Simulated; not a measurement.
Sc3+, configuration [Ar] (the NIST ground configuration).

Method: scalar-relativistic Kohn-Sham, LDA (Slater exchange, VWN5 correlation), spin-polarised, spherical densities, finite nucleus; Fermi nuclear charge, rms radius 3.5459 fm; computed with a radial shooting solver on a logarithmic mesh with Libxc functionals.

Energy parts (hartree):
total: -760.66801
kinetic: 766.05731
electron-nucleus: -1787.44678
Hartree: 296.99758
exchange-correlation: -36.27612

Orbitals (lengths in bohr, moments of r in powers of bohr; r(max) is where P^2 peaks; r(90%) holds 90 % of the orbital's charge):
orbital  occ.  eigenvalue (hartree)   r(max)     <r^2>  r(90%)
1s          2             -162.3513  0.04791  0.007206   0.131
2s          2             -18.60581   0.2843    0.1405   0.536
2p          6             -15.48246   0.2323    0.1174   0.508
3s          2              -3.16808   0.9200     1.286    1.58
3p          6              -2.37566   0.9547     1.492    1.73

The highest occupied level is 3p at -64.645 eV. For comparison, the ionisation energy in NIST's Atomic Spectra Database is 73.489 eV (measured). In exact Kohn-Sham theory the highest level is minus the ionisation energy, but local and semilocal functionals leave it too shallow, through self-interaction and a potential that decays too fast; potentials with the right tail come closer. The density falls to 0.001 e/bohr^3 at r = 2.73 bohr. The electron density at the nucleus is 7246 e/bohr^3 (large components only). Summed over all electrons, <r^2> = 12.52 bohr^2, which gives a Langevin (diamagnetic) susceptibility term of -9.92 x 10^-6 cm^3/mol.

The run behind this took 0.09 s of wall time on one thread (processor not recorded).
